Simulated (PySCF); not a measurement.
C2H5O2 (SMILES [O]CCO), doublet, at a GFN2-xTB geometry.

The PySCF input:
```python
from pyscf import gto, scf, dft

mol = gto.Mole()
mol.atom = '''
    O     1.418045   -0.014869    0.725216
    C     0.839682   -0.327337   -0.393728
    C    -0.760296   -0.438107   -0.183920
    O    -1.327442    0.778304    0.086944
    H     0.979204    0.409820   -1.214570
    H     1.088606   -1.350541   -0.748511
    H    -0.936806   -1.079162    0.679755
    H    -1.144424   -0.892227   -1.105899
    H    -1.187717    1.397299   -0.642170
'''
mol.basis = 'sto-3g'
mol.charge = 0
mol.spin = 1
mol.verbose = 4
mol.build()

mf = dft.UKS(mol)
mf.xc = 'lda,vwn'
mf.kernel()
```

Q: Give the number of basis functions at the level SVWN5/STO-3G (PySCF).

A: 25

Q: Predict the <S^2> from SVWN5/STO-3G.

A: 0.751

Q: What is the computed HOMO energy (SVWN5/STO-3G)?

A: -0.78 eV

Q: What is the computed dipole moment (SVWN5/STO-3G)?

A: 2.66 D

These values belong to the state on which the SCF converged, which isn't shown to be the lowest.
